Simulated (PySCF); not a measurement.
CH7ClOSi3, SMILES [SiH2]1[Si@H](Cl)OC[SiH2]1. Atoms are numbered in the order given.

```xyz
13

Cl     2.2823    -0.8081    -0.4547
Si     0.7808    -0.2714     0.8810
O     -0.5112    -1.3126     0.7031
C     -1.3384    -1.2234    -0.4464
Si    -2.0235     0.5682    -0.6358
Si    -0.1550     1.7564     0.1543
H      1.2890    -0.4562     2.2619
H     -0.7787    -1.5113    -1.3560
H     -2.1593    -1.9484    -0.3319
H     -3.1855     0.7635     0.2842
H     -2.4441     0.8508    -2.0417
H      0.6547     2.4414    -0.8947
H     -0.4855     2.6941     1.2691
```
Charge 0, spin multiplicity 1.

Geometry optimised at PBE0-D3(BJ)/def2-SVP. The structure was generated by enumeration; whether it is a known compound was not checked. Other conformers were not sampled.

Two levels are set side by side: PBE/pcSseg-1 (PySCF) and PBE0/pcSseg-1 (PySCF). GIAO shifts against H2O (¹⁷O), HCl (³⁵Cl), TMS (²⁹Si), TMS (¹H), TMS (¹³C) at the same level; non-relativistic, no solvent, atoms listed together averaged. Without spin–orbit terms, shifts of atoms bonded to Cl or Br come out too high at both levels. Differences are taken from unrounded values.

```tsv
quantity	PBE0
δ(³⁵Cl) of Cl1 (ppm)	62.4
δ(²⁹Si) of Si2 (ppm)	22.3
δ(¹⁷O) of O3 (ppm)	67.9
δ(¹³C) of C4 (ppm)	54.0
δ(²⁹Si) of Si5 (ppm)	-65.6
δ(²⁹Si) of Si6 (ppm)	-117.1
δ(¹H) of H7 (ppm)	6.15
δ(¹H) of H12, H13 (ppm)	3.58
```

Q: What does PBE give, and how far is it from PBE0? (The exact figures need the calculation; the answer reports its results.)

A: 
```csv
quantity,PBE,PBE minus PBE0
δ(³⁵Cl) of Cl1 (ppm),87.9,25.5
δ(²⁹Si) of Si2 (ppm),23.3,0.9
δ(¹⁷O) of O3 (ppm),90.5,22.7
δ(¹³C) of C4 (ppm),57.1,3.1
δ(²⁹Si) of Si5 (ppm),-67.9,-2.4
δ(²⁹Si) of Si6 (ppm),-121.5,-4.4
δ(¹H) of H7 (ppm),6.42,0.27
"δ(¹H) of H12, H13 (ppm)",3.62,0.04
```

Rough cost on one machine, each run with all the roots and properties that it gave: PBE0 against PBE within a factor of 2.
